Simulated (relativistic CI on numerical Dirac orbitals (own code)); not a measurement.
Hyperfine structure of Ac²²⁺, mass number 227

Computed by Dirac-Coulomb-Breit CI, separate exchange-only KLI orbitals for each configuration, model QED, unscaled Slater integrals (own radial code, finite nucleus).

Configurations in the expansion (outside the closed core [Kr] 4d10): 4f14.5s2.5p5, 4f14.5s.5p6, 4f14.5s2.5p4.5d, 4f14.5s.5p5.5d, 4f14.5s2.5p4.5f, 4f13.5s2.5p6, 4f14.5s.5p5.5f, 4f14.5s2.5p4.5g, 4f14.5s2.5p4.6s, 4f14.5p6.5d, 4f14.5s.5p4.5d2, 4f14.5s.5p5.5g, 4f14.5p5.5d2, 4f14.5p4.5d3, 4f14.5p4.5d2.5f, 4f13.5p6.5d2. Double excitations out of closed p, d and f shells are left out; levels of such configurations are missing from the list, as are those of other unlisted configurations, and high levels can miss mixing partners. These lack a partner that the ground configuration has and come out too high: 4f14.5s2.5p4.5g, 4f14.5s2.5p4.6s.

Nuclear spin I = 3/2, μ = 1.1 μN, Q = 1.74 b (tables of Stone and Pyykkö). The electronic factors are computed for point nuclear moments, without core polarisation or the Bohr-Weisskopf and QED corrections.

| Level | E (cm⁻¹) | A (GHz) | B (GHz) |
| --- | --- | --- | --- |
| 4f14.5s2.5p5 2P°_3/2 | 0 | 18.42 | -91.3 |
| 4f14.5s2.5p5 2P°_1/2 | 415011 | 233.2 |  |
| 4f14.5s2.5p4.5d 2D_3/2 | 774660 | 8.565 | 46.1 |
| 4f14.5s2.5p4.5d 4F_9/2 | 792549 | 9.898 | 27.9 |
| 4f14.5s2.5p4.5d 2D_5/2 | 854876 | 4.478 | 95.4 |
| 4f14.5s.5p6 2S_1/2 | 935270 | 510.2 |  |

Levels with J = 0, under 50 % of one LS term, or S terms without an open s electron are left out. Small factors come from cancelling terms and can be off by tens of per cent or more.

At this charge energies of transitions that change n are usually good to better than 1 %, and those within a shell (Δn = 0) to a few per cent.

Question: Give the hyperfine levels of 4f14.5s2.5p5 2P°_1/2 relative to its centre of gravity.

Answer: With K = F(F + 1) − I(I + 1) − J(J + 1), E = AK/2: F = 1: -291.6, F = 2: 174.9 GHz.

LS names give the leading component of a level, which can be under half, so a name can repeat, a term be missing and a line seem to break the LS rules.

Time and hardware: the run behind this took 1.8 s of wall time on one thread of Arm Neoverse V2. The host was shared, so the time is rough.
